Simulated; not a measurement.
Harmonic frequencies (cm⁻¹) at PBE0-D4/def2-TZVP from the program: 136, 229, 266, 403, 416, 559, 604, 677, 823, 935, 1281, 2292.

Task: Which molecule is it?
A. `OC(F)(Br)[TeH]`
B. `N=C(F)C=O`
C. `C#C[O][SbH2]`
D. `F[SiH]1SC1=S`

Result: D.

Wall-clock times of runs on species here: PBE0-D4/def2-TZVP vibrational analysis (4 runs), 75 s to 2.3 min each. They ran on 2 to 4 threads of various AMD EPYC, Arm Neoverse and Intel Xeon processors. Shared hosts; development build.
